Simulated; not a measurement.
Bi2+, configuration [Hg] 5f1 (not the ground configuration).

Calculated with a radial shooting solver on a logarithmic mesh with Libxc functionals: scalar-relativistic Kohn-Sham, SCAN, spin-unpolarised, spherical densities, finite nucleus; meta-GGA in the generalised Kohn-Sham scheme; Fermi nuclear charge, rms radius 5.5211 fm.

Energy parts (hartree):
part                       energy
total                 -21526.1454
kinetic                24399.5976
electron-nucleus      -53728.1462
Hartree                 8197.7830
exchange-correlation    -395.3798

Orbitals (lengths in bohr, moments of r in powers of bohr; r(max) is where P^2 peaks):
[
 {"orbital": "1s", "occ.": "2", "eigenvalue (hartree)": "-3334.862", "<r^4>": "3.333e-07", "r(max)": "0.009660", "<r^2>": "0.0003464"},
 {"orbital": "2s", "occ.": "2", "eigenvalue (hartree)": "-600.9981", "<r^4>": "0.00004777", "r(max)": "0.05615", "<r^2>": "0.005241"},
 {"orbital": "2p", "occ.": "6", "eigenvalue (hartree)": "-514.2256", "<r^4>": "0.00004001", "r(max)": "0.04691", "<r^2>": "0.004485"},
 {"orbital": "3s", "occ.": "2", "eigenvalue (hartree)": "-146.1946", "<r^4>": "0.001706", "r(max)": "0.1583", "<r^2>": "0.03364"},
 {"orbital": "3p", "occ.": "6", "eigenvalue (hartree)": "-121.2711", "<r^4>": "0.001919", "r(max)": "0.1587", "<r^2>": "0.03499"},
 {"orbital": "3d", "occ.": "10", "eigenvalue (hartree)": "-96.14501", "<r^4>": "0.001479", "r(max)": "0.1296", "<r^2>": "0.02905"},
 {"orbital": "4s", "occ.": "2", "eigenvalue (hartree)": "-34.43459", "<r^4>": "0.03689", "r(max)": "0.3559", "<r^2>": "0.1602"},
 {"orbital": "4p", "occ.": "6", "eigenvalue (hartree)": "-26.23203", "<r^4>": "0.04964", "r(max)": "0.3757", "<r^2>": "0.1837"},
 {"orbital": "4d", "occ.": "10", "eigenvalue (hartree)": "-16.80868", "<r^4>": "0.06645", "r(max)": "0.3814", "<r^2>": "0.2057"},
 {"orbital": "5s", "occ.": "2", "eigenvalue (hartree)": "-6.70626", "<r^4>": "0.8634", "r(max)": "0.7706", "<r^2>": "0.7767"},
 {"orbital": "4f", "occ.": "14", "eigenvalue (hartree)": "-6.47427", "<r^4>": "0.1042", "r(max)": "0.3425", "<r^2>": "0.2322"},
 {"orbital": "5p", "occ.": "6", "eigenvalue (hartree)": "-4.40806", "<r^4>": "1.509", "r(max)": "0.8614", "<r^2>": "1.011"},
 {"orbital": "5d", "occ.": "10", "eigenvalue (hartree)": "-1.81091", "<r^4>": "4.819", "r(max)": "1.027", "<r^2>": "1.711"},
 {"orbital": "6s", "occ.": "2", "eigenvalue (hartree)": "-1.26165", "<r^4>": "30.74", "r(max)": "1.818", "<r^2>": "4.597"},
 {"orbital": "5f", "occ.": "1", "eigenvalue (hartree)": "-0.22959", "<r^4>": "1462", "r(max)": "4.557", "<r^2>": "29.87"}
]

The highest occupied level is 5f at -6.248 eV. The electron density at the nucleus is 3.212e+06 e/bohr^3 (large components only). Summed over all electrons, <r^2> = 71.13 bohr^2, which gives a Langevin (diamagnetic) susceptibility term of -56.3 x 10^-6 cm^3/mol. The density falls to 0.001 e/bohr^3 at r = 4.21 bohr.

The calculation behind this took 0.11 s of wall time on one thread (processor not recorded).
